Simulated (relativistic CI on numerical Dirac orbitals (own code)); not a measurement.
Energy levels of W⁷⁺

Computed by Dirac-Coulomb-Breit CI, separate exchange-only KLI orbitals for each configuration, QED by a radiative potential, valence Slater integrals scaled by 0.9, P86 correlation estimate, and configurations built on the next ion tied to the tabulated ionisation energy (semi-empirical) (own radial code, finite nucleus).

CI space (outside the closed core [Kr] 4d10): 4f13 5s2 5p6, 4f14 5s2 5p4 5d, 4f14 5s2 5p4 6s, 4f14 5s2 5p4 6p, 4f14 5s2 5p5, 4f14 5s2 5p4 6d, 4f14 5s2 5p4 7s, 4f14 5s2 5p4 5f, 4f14 5s2 5p4 6f, 4f13 5s2 5p5 5d, 4f14 5s 5p6, 4f13 5s2 5p4 5d2, 4f11 5s2 5p6 5d2, 4f12 5s2 5p6 5d, 4f13 5s 5p6 5d, 4f13 5s2 5p5 5f, 4f14 5s 5p5 5d, 4f13 5s2 5p5 6s, 4f12 5s2 5p6 6s, 4f13 5s2 5p5 5g, 4f14 5s 5p5 6s, 4f13 5s 5p6 5f, 4f13 5s2 5p5 6p, 4f13 5p6 5d2. Levels of other configurations are missing.

```
No.     Configuration  Term     J  E (cm⁻¹)   %  Landé g  Lifetime (s)
 41  4f13 5s2 5p5 5d‡    4H   9/2    379606  41    0.981      1.65e-08
 42  4f13 5s2 5p5 5d‡    2D   3/2    379648  24    1.031      5.69e-10
 43  4f13 5s2 5p5 5d‡    4F   3/2    380780  31    0.959      4.87e-10
 44  4f13 5s2 5p5 5d‡    2F   7/2    382129  48    1.079      4.33e-09
 45  4f13 5s2 5p5 5d‡    2D   5/2    382260  28    1.088      3.08e-10
 46  4f13 5s2 5p5 5d‡    2G   9/2    383116  43    1.135      1.19e-08
 47  4f13 5s2 5p5 5d‡    2P   1/2    383207  47    0.782      5.26e-10
 48  4f13 5s2 5p5 5d‡    2D   5/2    385210  51    1.110      1.58e-09
 49  4f13 5s2 5p5 5d‡    2D   3/2    385237  35    1.138      1.27e-08
 50  4f13 5s2 5p5 5d‡    4P   1/2    385810  33    1.368      4.25e-10
 51  4f13 5s2 5p5 5d‡    4H  11/2    386217  33    1.074              
 52  4f13 5s2 5p5 5d‡    2F   7/2    386366  31    1.101      3.40e-07
 53  4f13 5s2 5p5 5d‡    4D   5/2    386512  33    1.158      2.93e-09
 54  4f13 5s2 5p5 5d‡    4D   3/2    386969  39    1.192      3.29e-09
 55  4f13 5s2 5p5 5d‡    2G   9/2    387245  33    1.119      7.49e-07
 56  4f13 5s2 5p5 5d‡    2I  13/2    387295  47    1.146              
 57  4f13 5s2 5p5 5d‡    4G   7/2    387724  35    1.057      1.58e-08
 58  4f13 5s2 5p5 5d‡    4D   1/2    389019  43    0.864      3.11e-09
 59  4f13 5s2 5p5 5d‡    2I  11/2    389960  40    1.032              
 60  4f13 5s2 5p5 5d‡    2F   7/2    390615  44    1.063      4.28e-09
 61  4f13 5s2 5p5 5d‡    2P   3/2    391290  32    1.075      8.24e-09
 62  4f13 5s2 5p5 5d‡    4G   5/2    391469  18    1.097      5.66e-08
 63  4f13 5s2 5p5 5d‡    2G   9/2    391851  34    1.070      2.62e-09
 64  4f13 5s2 5p5 5d‡    4P   3/2    393175  33    1.144      8.43e-10
 65  4f13 5s2 5p5 5d‡    2H  11/2    393806  59    1.140              
 66  4f13 5s2 5p5 5d‡    2I  13/2    393842  46    1.135              
 67  4f13 5s2 5p5 5d‡    4F   5/2    394194  32    1.043      1.05e-09
 68      4f12(3H) 5d‡    4F   9/2    394704  63    1.274      3.91e-06
 69  4f13 5s2 5p5 5d‡    2P   1/2    395913  55    0.458      7.28e-09
 70  4f13 5s2 5p5 5d‡    2G   9/2    397748  60    1.146      1.36e-09
```

Energies count from the lowest computed level; lifetimes are radiative, by E1, M1, E2 decay to levels of this space only; some are left blank where a channel outside the calculation adds to the decay or the decay crosses a small, uncertain gap. Percentages are summed over parent terms; the parents shown are those of the largest component, closed shells are left out there. ‡ marks configurations that were not tied to measured data.

The mean weight of the leading LS term, summed over parents, in these 30 levels is 40 %, and that of the leading jj configuration (from the same eigenvectors) 58 %, so jj coupling describes them better and the LS labels are nominal.

Configurations that consist of the next ion and one excited electron were tied to the tabulated ionisation energy; Rydberg ones are usually within 1,000 to 3,000 cm⁻¹ and the lowest ones within about 6,000 (9,000 in d shells), while levels on excited terms of the next ion carry the error of that term, and the other configurations can be misplaced by 10,000 cm⁻¹ or more. Rates follow the energies as ν³ (E1, M1) or ν⁵ (E2), so rates, branching and lifetimes can be off by large factors. Levels and lines within the n = 5 or 6 shells can be off by up to 10 % or somewhat more, and those that change n by about 2 %, since core polarisation is missing. Levels that differ in their count of f electrons can be misplaced by several ten thousand cm⁻¹, since the correlation energy of f electrons is missing or only estimated; rates across such gaps can be off by orders of magnitude.

LS names give the leading component of a level, which can be under half, so a name can repeat, a term be missing and a line seem to break the LS rules.

The run behind this needed 9 s of wall time on one thread (processor not recorded).
